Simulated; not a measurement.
Task: Coulomb parameter of the 4f shell of the samarium ion Sm3+ in the model configuration [Xe] 4f4 5d1, as a second difference U = [E(n + 0.25) + E(n - 0.25) - 2 E(n)] / (0.25)^2 with all orbitals relaxed. "Bare": the charge of the atom changes with n. "Screened": the 5d shell takes up the change at fixed total charge, which measures U(4f,4f) + U(5d,5d) - 2 U(4f,5d). Calculated with a radial shooting solver on a logarithmic mesh with Libxc functionals: scalar-relativistic Kohn-Sham, PBE, spin-unpolarised, spherical densities, finite nucleus; Fermi nuclear charge, rms radius 5.0819 fm. Estimate both.

Result: U(bare) = 19.249 eV, U(screened by 5d) = 5.499 eV, against the Slater integral F0(4f,4f) = 29.419 eV with frozen orbitals.

Cost: 5 timed runs behind this needed 0.13 to 0.15 s of wall time each (median 0.14 s), on one thread (processor not recorded).
